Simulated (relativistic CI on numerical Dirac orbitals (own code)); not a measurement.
Ac³⁰⁺: computed level list

These numbers are calculated, not measured: Dirac-Coulomb-Breit CI, orbitals from a KLI potential per configuration, model QED, unscaled Slater integrals (own radial code, finite nucleus).

CI space (outside the closed core [Ar] 3d10): 4s²4p⁶4d¹⁰4f¹³, 4s²4p⁶4d¹⁰4f¹²5s, 4s²4p⁶4d⁹4f¹⁴, 4s²4p⁶4d¹⁰4f¹¹5s², 4s²4p⁶4d¹⁰4f¹²5p, 4s²4p⁶4d¹⁰4f¹¹5s5p, 4s²4p⁶4d¹⁰4f¹¹5p², 4s²4p⁶4d¹⁰4f¹²5d, 4s²4p⁶4d¹⁰4f¹¹5s5d, 4s²4p⁵4d¹⁰4f¹⁴, 4s²4p⁶4d⁹4f¹²5s², 4s²4p⁶4d¹⁰4f¹²6s, 4s4p⁶4d¹⁰4f¹⁴, 4s²4p⁶4d⁹4f¹³5p, 4s²4p⁶4d⁸4f¹⁴5s, 4s²4p⁶4d¹⁰4f¹²5g. Levels of other configurations are missing.

```
No.      Configuration  Term     J  E (cm⁻¹)   %  Landé g  Lifetime (s)
 41         4f¹²(3F)5p   ⁴G°   5/2   1716076  29    1.047      2.64e-11
 42         4f¹²(1I)5p   ²K°  13/2   1724408  73    0.970      2.76e-11
 43         4f¹²(1I)5p   ²H°  11/2   1729352  64    1.037      2.59e-11
 44         4f¹²(3P)5p   ⁴P°   1/2   1734679  54    1.809      2.68e-11
 45         4f¹²(3H)5p   ⁴I°   9/2   1735398  46    0.854      2.75e-11
 46         4f¹²(3P)5p   ⁴D°   3/2   1745506  48    1.239      2.59e-11
 47         4f¹²(3H)5p   ²G°   7/2   1750101  40    0.904      2.51e-11
 48         4f¹²(1D)5p   ²F°   5/2   1780914  43    0.970      2.67e-11
 49         4f¹²(1D)5p   ²D°   3/2   1788066  38    1.081      2.54e-11
 50         4f¹²(1S)5p   ²P°   1/2   1881234  79    0.662      2.53e-11
 51         4f¹²(3H)5p   ⁴I°  15/2   2074788  96    1.191      3.52e-12
 52         4f¹²(3F)5p   ⁴G°  11/2   2085881  47    1.171      3.47e-12
 53         4f¹²(3H)5p   ²G°   9/2   2086114  61    1.125      3.42e-12
 54         4f¹²(3H)5p   ⁴H°  13/2   2097709  68    1.177      3.34e-12
 55         4f¹²(1G)5p   ²G°   9/2   2098376  45    1.174      3.41e-12
 56         4f¹²(3F)5p   ²F°   7/2   2101499  47    1.146      3.43e-12
 57         4f¹²(1G)5p   ²F°   5/2   2105368  43    1.007      3.37e-12
 58         4f¹²(3F)5p   ⁴G°  11/2   2108664  45    1.164      3.32e-12
 59         4f¹²(1D)5p   ²D°   5/2   2133810  46    1.128      3.43e-12
 60         4f¹²(1D)5p   ²P°   3/2   2140670  37    1.100      3.41e-12
 61         4f¹²(3H)5p   ⁴G°   7/2   2146429  47    1.055      3.44e-12
 62         4f¹²(3H)5p   ⁴I°  13/2   2149489  69    1.099      3.52e-12
 63         4f¹²(1D)5p   ²F°   7/2   2150695  40    1.080      3.36e-12
 64         4f¹²(1D)5p   ²P°   1/2   2156452  50    0.550      3.25e-12
 65         4f¹²(3H)5p   ⁴G°   9/2   2156695  37    1.055      3.43e-12
 66         4f¹²(3H)5p   ⁴H°  11/2   2166578  39    1.100      3.37e-12
 67         4f¹²(3H)5p   ⁴G°   5/2   2170385  42    0.899      3.39e-12
 68         4f¹²(3H)5p   ²I°  11/2   2170434  39    1.072      3.44e-12
 69         4f¹²(3F)5p   ⁴D°   5/2   2173135  43    1.123      3.44e-12
 70         4f¹²(3F)5p   ⁴F°   7/2   2174101  36    1.092      3.37e-12
 71         4f¹²(3H)5p   ²H°   9/2   2174203  31    1.072      3.38e-12
 72         4f¹²(3F)5p   ²F°   7/2   2174493  37    1.023      3.40e-12
 73         4f¹²(3F)5p   ²D°   3/2   2183614  54    0.828      3.36e-12
 74         4f¹²(3F)5p   ⁴G°   9/2   2184828  50    1.114      3.34e-12
 75         4f¹²(3P)5p   ⁴P°   5/2   2205389  41    1.221      3.44e-12
 76         4f¹²(1I)5p   ²H°   9/2   2209850  88    0.917      3.46e-12
 77         4f¹²(1I)5p   ²K°  15/2   2211691  96    1.068      3.59e-12
 78         4f¹²(3P)5p   ²P°   1/2   2213896  51    0.540      3.46e-12
 79         4f¹²(1S)5p   ²P°   3/2   2214600  31    1.391      3.29e-12
 80         4f¹²(3P)5p   ²D°   3/2   2218413  33    1.100      3.37e-12
 81         4f¹²(3P)5p   ⁴D°   7/2   2220151  48    1.175      3.35e-12
 82  4s²4p⁶4d¹⁰4f¹¹5s²   ⁴I°  15/2   2222772  86    1.176      1.63e-07
 83         4f¹²(3H)5p   ⁴G°   5/2   2229155  45    0.809      3.43e-12
 84         4f¹²(3H)5p   ²I°  11/2   2235022  44    0.994      3.48e-12
 85         4f¹²(3H)5p   ⁴H°   7/2   2239116  41    0.870      3.36e-12
```

Energies count from the lowest computed level; ° marks odd parity; lifetimes are radiative, by E1, M1, E2, M2, E3 decay to levels of this space only. Percentages are summed over parent terms; the parents shown are those of the largest component, closed shells are left out there.

The mean weight of the leading LS term, summed over parents, in these 45 levels is 50 %, and that of the leading jj configuration (from the same eigenvectors) 92 %, so jj coupling describes them better and the LS labels are nominal.

At this charge energies of transitions that change n are usually good to better than 1 %, and those within a shell (Δn = 0) to a few per cent.

LS names give the leading component of a level, which can be under half, so a name can repeat, a term be missing and a line seem to break the LS rules.

The run behind this took 3.2 s on one thread (processor not recorded).
